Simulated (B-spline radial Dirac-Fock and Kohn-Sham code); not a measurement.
Z = 92 (uranium), transition energy 1000 keV. Calculated with an atomic code on a B-spline grid, using a Dirac-Hartree-Slater potential of the neutral atom with a Latter tail (no hole, which puts coefficients of high multipoles low close above an edge), finite nucleus with surface currents. Subshells that would emit electrons below 1 keV are left out.

Question: A pure transition shows α(K) = 0.204, L1/L2 = 3.85 and L1/L3 = 8.45. What is its multipolarity?
A. E4
B. M3
C. M1
D. M2
E. E2
F. M4
G. E1
H. E3

Answer: F. For comparison, α(K), L1/L2, L1/L3 are E1 0.00307, 8.46, 17.9; E2 0.00839, 2.38, 12.8; E3 0.0184, 1.26, 11.0; E4 0.0359, 0.876, 9.02; M1 0.0314, 8.25, 212; M2 0.0708, 6.49, 73.1; M3 0.123, 4.88, 20.1.
